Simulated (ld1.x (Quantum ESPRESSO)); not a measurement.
# Cutoff test, carbon, ultrasoft

* Element: C
* Generator: ld1.x (Quantum ESPRESSO) 7.5
* Type: ultrasoft
* Functional: BLYP
* Relativity: fully relativistic
* Frozen core: [He]
* Valence charge: 4
* Reference configuration: 2s2 2p2
* Partial waves: 2s (bound): rcut 1.25, rcutus 1.30 bohr; 2s channel at -0.35 Ry: rcut 1.25, rcutus 1.30 bohr; 2p (bound): rcut 2.05, rcutus 2.55 bohr; 2p channel at 1.9 Ry: rcut 2.05, rcutus 2.55 bohr; 3d channel at 0.15 Ry: rcut 1.75, rcutus 2.30 bohr; 3d channel at 2.8 Ry: rcut 1.75, rcutus 2.30 bohr
* Local potential: all-electron potential smoothed inside 2.15 bohr (lloc = -1)
* Core correction: a·sin(br)/r model core inside 1.05 bohr
* Augmentation charge: PSQ, inside the norm-conserving radii

Open shells are filled in proportion to 2j + 1 (rel_dist='average').

The pseudo-atom Hamiltonian at the reference potential is diagonalised in spherical Bessel functions j_l(qr) that vanish at 20 bohr, with q² up to the cutoff. All-electron valence levels (Ry): 2s -1.0004, 2p1/2 -0.3854, 2p3/2 -0.3848.

Q: How do the lowest levels (Ry) of each channel move with the cutoff, and are there ghosts?

A:

```json
{"cutoff (Ry)": "8", "s #1": "-0.9985", "p1/2 #1": "-0.3772", "p3/2 #1": "-0.3766", "p3/2 #2": "0.0262", "d3/2 #1": "0.0671", "d3/2 #2": "0.1688", "d5/2 #1": "0.0671", "d5/2 #2": "0.1688", "f #1": "0.1140", "f #2": "0.2466", "Σ f·Δε (mRy)": "20.2"}
{"cutoff (Ry)": "10", "s #1": "-1.0000", "p1/2 #1": "-0.3838", "p3/2 #1": "-0.3831", "p3/2 #2": "0.0260", "d3/2 #1": "0.0671", "d3/2 #2": "0.1688", "d5/2 #1": "0.0671", "d5/2 #2": "0.1688", "f #1": "0.1140", "f #2": "0.2466", "Σ f·Δε (mRy)": "4.0"}
{"cutoff (Ry)": "12", "s #1": "-1.0002", "p1/2 #1": "-0.3852", "p3/2 #1": "-0.3845", "p3/2 #2": "0.0257", "d3/2 #1": "0.0671", "d3/2 #2": "0.1688", "d5/2 #1": "0.0671", "d5/2 #2": "0.1688", "f #1": "0.1140", "f #2": "0.2466", "Σ f·Δε (mRy)": "0.9"}
{"cutoff (Ry)": "15", "s #1": "-1.0002", "p1/2 #1": "-0.3852", "p3/2 #1": "-0.3846", "p3/2 #2": "0.0254", "d3/2 #1": "0.0671", "d3/2 #2": "0.1688", "d5/2 #1": "0.0671", "d5/2 #2": "0.1688", "f #1": "0.1140", "f #2": "0.2466", "Σ f·Δε (mRy)": "0.7"}
{"cutoff (Ry)": "18", "s #1": "-1.0002", "p1/2 #1": "-0.3853", "p3/2 #1": "-0.3847", "p3/2 #2": "0.0253", "d3/2 #1": "0.0671", "d3/2 #2": "0.1688", "d5/2 #1": "0.0671", "d5/2 #2": "0.1688", "f #1": "0.1140", "f #2": "0.2466", "Σ f·Δε (mRy)": "0.5"}
{"cutoff (Ry)": "400", "s #1": "-1.0004", "p1/2 #1": "-0.3854", "p3/2 #1": "-0.3848", "p3/2 #2": "0.0253", "d3/2 #1": "0.0671", "d3/2 #2": "0.1688", "d5/2 #1": "0.0671", "d5/2 #2": "0.1688", "f #1": "0.1140", "f #2": "0.2466", "Σ f·Δε (mRy)": "0.0"}
```

Result: no extra level below or beside the all-electron valence levels (s, p1/2, p3/2, d3/2, d5/2, f tested); 10 mRy is reached at 10 Ry and 1 mRy at 12 Ry.

Its largest configuration-test error is +452 meV.

Run time: the run behind this took 2.3 s (wall time) on one thread (processor not recorded).
